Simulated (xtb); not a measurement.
The xtb input:
```
$ xtb mol.xyz --gfn 2 --uhf 1 --gbsa acetonitrile --json

# file mol.xyz
11

O      0.07101639    -0.66456001     0.19109071
C     -0.06692834     0.67303357    -0.09082657
C      1.35818535    -1.19034893     0.02589577
C     -1.44549983     1.21108447    -0.04695723
H      0.68863969     1.12953665    -0.71319426
H      1.29299347    -2.25508650     0.24458366
H      1.71840718    -1.04941663    -1.00022698
H      2.07110162    -0.72074430     0.71400912
H     -1.97038421     1.09659057    -1.00448575
H     -2.01653063     0.67958044     0.71033681
H     -1.42690127     2.27340509     0.19157975
```

Task: What does this run give for the dipole moment, partial charges in atom order, total energy?

Result: 
```yaml
dipole_moment: 1.16 D
partial_charges_in_atom_order: O1 -0.26, C2 0.02, C3 0.03, C4 -0.11, H5 0.01, H6 0.07, H7 0.04, H8 0.05, H9 0.05, H10 0.06, H11 0.05
total_energy: -13.9768 Eh
```
